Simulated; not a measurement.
Two isomers of C7H12: A = `CC1=CCCCC1`, B = `C1C[C@H]2CC[C@@H]1C2`.

Program: an electronic-structure code. Geometries: PBE0-D4/def2-TZVP. ΔE: electronic, gas phase. CCSD(T)/CBS is the MP2 limit (def2-TZVPP, def2-QZVPP) plus CCSD(T) − MP2 in def2-TZVPP, frozen cores. DFT in def2-TZVPP. B3LYP here is the variant with VWN-RPA as its local correlation; programs differ in this.

**Question.** Which isomer does CCSD(T)/CBS put lower? Give the gap. (An estimate is asked.)

**Answer.** The program gave: B, by 20.2 kJ/mol.

**Question.** Give E(B) − E(A) in kJ/mol with CCSD/def2-TZVPP, B3LYP-D4, ωB97M-V, PBE-D4, MP2/def2-TZVPP, B3LYP, B2PLYP. (Estimate.)

**Answer.** The calculation gave: CCSD/def2-TZVPP -21.4, B3LYP-D4 2.6, ωB97M-V -22.0, PBE-D4 -13.7, MP2/def2-TZVPP -33.4, B3LYP 8.9, B2PLYP -5.5. The order is the other way round with B3LYP-D4, B3LYP.

Largest T1 diagnostic: 0.010.

The D4 term adds −6.3 kJ/mol with B3LYP and −2.9 kJ/mol with PBE0; it sums over pairs of atoms, weighted by their polarisabilities, and B3LYP, whose exchange is more repulsive, gets the larger term. In def2-TZVPP, CCSD(T) changes the Hartree–Fock value by −27.0 kJ/mol (the triples alone add −0.8 kJ/mol) and MP2 changes it by −38.2 kJ/mol.

Wall times of runs on species here (19 atoms): B97M-V/def2-TZVPP single point, 5.5 s; CCSD(T)/def2-TZVPP single point (2 runs), 17 s to 3.3 min each. They ran on one NVIDIA H100 GPU, with 2 threads of AMD EPYC 7R13. The hosts and some GPUs were shared, so the times are rough. The program was a development build.
